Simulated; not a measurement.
Pa77+, 14 electrons, occupied as [Ne] 3s2 3p2 (the NIST ground configuration).

All-electron calculation, Dirac Kohn-Sham, PBE, spin-unpolarised, spherical densities, point nucleus; open shells are shared between the two j in proportion to 2j + 1. Program: a radial shooting solver on a logarithmic mesh with Libxc functionals.

Energy parts (Ry):
part                       energy
total                 -38741.7448
kinetic                49864.2312
electron-nucleus      -91131.6189
Hartree                 2944.2459
exchange-correlation    -418.6030

Orbitals (lengths in bohr, moments of r in powers of bohr; <r^-3> diverges for s and p1/2; r(max) is where P^2 peaks):
| orbital | occ. | eigenvalue (Ry) | <r^-3> | <r^4> | r(max) | <r^2> |
|---|---|---|---|---|---|---|
| 1s1/2 | 2 | -8830.419 | - | 2.064e-07 | 0.008269 | 0.0002692 |
| 2s1/2 | 2 | -2057.014 | - | 0.00002675 | 0.04905 | 0.003888 |
| 2p1/2 | 2 | -2008.107 | - | 0.00001526 | 0.03508 | 0.002679 |
| 2p3/2 | 4 | -1734.912 | 34930 | 0.00002776 | 0.04374 | 0.003784 |
| 3s1/2 | 2 | -830.8409 | - | 0.0007373 | 0.1330 | 0.02230 |
| 3p1/2 | 0.666667 | -813.1811 | - | 0.0006014 | 0.1225 | 0.01968 |
| 3p3/2 | 1.33333 | -738.7101 | 10400 | 0.0008866 | 0.1376 | 0.02416 |

The highest occupied level is 3p3/2 at -10050.7 eV. The density falls to 0.001 e/bohr^3 at r = 0.44 bohr. For comparison, the ionisation energy in NIST's Atomic Spectra Database is 11100 eV (theoretical). In exact Kohn-Sham theory the highest level is minus the ionisation energy, but local and semilocal functionals leave it too shallow, through self-interaction and a potential that decays too fast; potentials with the right tail come closer.

Beside tabulated values, note that spin-unpolarised runs miss the spin-polarisation part of the exchange energy of open shells.

Time and hardware: the calculation behind this took 0.06 s on one thread (processor not recorded).
